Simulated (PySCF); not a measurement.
**Computed vibrations of [La(C4H4)]+**

[La(C4H4)]+ (singlet). PySCF 2.14.0, RKS PBE0, La def2-SVP with ECP46, C def2-SVP, H def2-SVP; non-relativistic Hamiltonian with scalar-relativistic core potentials where named; density fitting; no spin-orbit coupling. Central differences of gradients.

```xyz
9

La    0.0000    0.0000   -0.6329
C     1.0236    0.0000    1.6785
C     0.0000    1.0236    1.6785
C    -1.0236    0.0000    1.6785
C     0.0000   -1.0236    1.6785
H     2.1063    0.0000    1.8231
H     0.0000    2.1063    1.8231
H    -2.1063    0.0000    1.8231
H     0.0000   -2.1063    1.8231
```

Run from Python with OMP_NUM_THREADS=2. Where DIIS fails, smearing, a level shift and second-order steps follow.
It took 56 s on 2 threads of Arm Neoverse V1, on a shared host.

(1) What are the harmonic wavenumbers and infrared intensities?

(2) Is this a minimum?

Results:

(1) Modes are labelled in C4v; negative numbers are unstable modes, those under 60 cm⁻¹ near the noise; a finer grid moves soft modes by up to 10 cm⁻¹.
```json
{"cm⁻¹": "238", "km/mol": "2.8", "symmetry": "e"}
{"cm⁻¹": "238", "km/mol": "2.8", "symmetry": "e"}
{"cm⁻¹": "378", "km/mol": "0.9", "symmetry": "a1"}
{"cm⁻¹": "594", "km/mol": "34.4", "symmetry": "e"}
{"cm⁻¹": "594", "km/mol": "34.4", "symmetry": "e"}
{"cm⁻¹": "693", "km/mol": "0.0", "symmetry": "b1"}
{"cm⁻¹": "805", "km/mol": "98.5", "symmetry": "a1"}
{"cm⁻¹": "819", "km/mol": "0.0", "symmetry": "b1"}
{"cm⁻¹": "945", "km/mol": "35.6", "symmetry": "e"}
{"cm⁻¹": "945", "km/mol": "35.6", "symmetry": "e"}
{"cm⁻¹": "951", "km/mol": "0.0", "symmetry": "b1"}
{"cm⁻¹": "971", "km/mol": "0.0", "symmetry": "b2"}
{"cm⁻¹": "1178", "km/mol": "0.0", "symmetry": "a2"}
{"cm⁻¹": "1262", "km/mol": "0.0", "symmetry": "b2"}
{"cm⁻¹": "1300", "km/mol": "1.8", "symmetry": "a1"}
{"cm⁻¹": "1364", "km/mol": "2.2", "symmetry": "e"}
{"cm⁻¹": "1364", "km/mol": "2.2", "symmetry": "e"}
{"cm⁻¹": "3225", "km/mol": "0.0", "symmetry": "b1"}
{"cm⁻¹": "3241", "km/mol": "8.8", "symmetry": "e"}
{"cm⁻¹": "3241", "km/mol": "8.8", "symmetry": "e"}
{"cm⁻¹": "3261", "km/mol": "8.2", "symmetry": "a1"}
```

(2) Yes. Ideal gas at 298.15 K and 1 bar: S = 303.3 J/(mol K), Cp = 82.5 J/(mol K), H − H(0 K) = 15.6 kJ/mol (rigid rotor, harmonic modes, spin degeneracy alone).
